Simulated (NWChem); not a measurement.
```csv
,SMILES,formula,geometry optimised at
A,C([SiH2][SiH3])F,CH7FSi2,B3LYP/6-31G* (spherical d)
B,C#CB(F)F,C2HBF2,PBE0/def2-SVP
C,C(=C(\Br)F)/Cl,C2HBrClF,PBE-D3(BJ)/def2-SVP
D,O1[SiH2]O[SiH]1C,CH6O2Si2,PBE-D3(BJ)/def2-SVP
```

### Question
Rank by vertical ionisation energy (ΔSCF), lowest first, as NWChem gives it at BHandHLYP/def2-SVP. Flexible species stand in one conformer each, which need not be the lowest.

### Answer
C (9.53 eV), A (10.47 eV), D (10.78 eV), B (11.37 eV)
